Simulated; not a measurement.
The numbers below are computed, except where a source is named.
Species: Tb4+. Configuration: [Xe] 4f7 (the NIST ground configuration).

Level of theory: Dirac Kohn-Sham, PBE, spin-unpolarised, spherical densities, point nucleus; open shells are shared between the two j in proportion to 2j + 1 (a radial shooting solver on a logarithmic mesh with Libxc functionals).

Energy parts (hartree):
part                       energy
total                 -11715.6761
kinetic                12815.9665
electron-nucleus      -28725.7818
Hartree                 4449.5114
exchange-correlation    -255.3723

Orbitals (lengths in bohr, moments of r in powers of bohr; <r^-3> diverges for s and p1/2):
orbital  occ.  eigenvalue (hartree)      <r^4>  <r^-3>
1s1/2       2             -1905.769  1.063e-06       -
2s1/2       2             -317.4079  0.0001675       -
2p1/2       2             -301.6949  0.0001034       -
2p3/2       4             -274.2613  0.0001371   10440
3s1/2       2             -71.99927   0.006466       -
3p1/2       2             -65.17448   0.005862       -
3p3/2       4             -59.51233   0.007235    2230
3d3/2       4             -47.76621   0.005199   375.7
3d5/2       6             -46.53159   0.005549   332.7
4s1/2       2             -15.85670     0.1574       -
4p1/2       2             -13.17931     0.1780       -
4p3/2       4             -11.90750     0.2191   502.0
4d3/2       4              -7.49578     0.3057   72.37
4d5/2       6              -7.26399     0.3266   63.18
4f5/2       3              -2.01367      1.347   9.713
4f7/2       4              -1.98001      1.413   9.380
5s1/2       2              -3.41905      4.720       -
5p1/2       2              -2.64472      7.110       -
5p3/2       4              -2.44947      8.807   76.70

The highest occupied level is 4f7/2 at -53.879 eV. Summed over all electrons, <r^2> = 31.58 bohr^2, which gives a Langevin (diamagnetic) susceptibility term of -25 x 10^-6 cm^3/mol. The density falls to 0.001 e/bohr^3 at r = 3.07 bohr.

The calculation behind this took 0.19 s of wall time on one thread (processor not recorded).
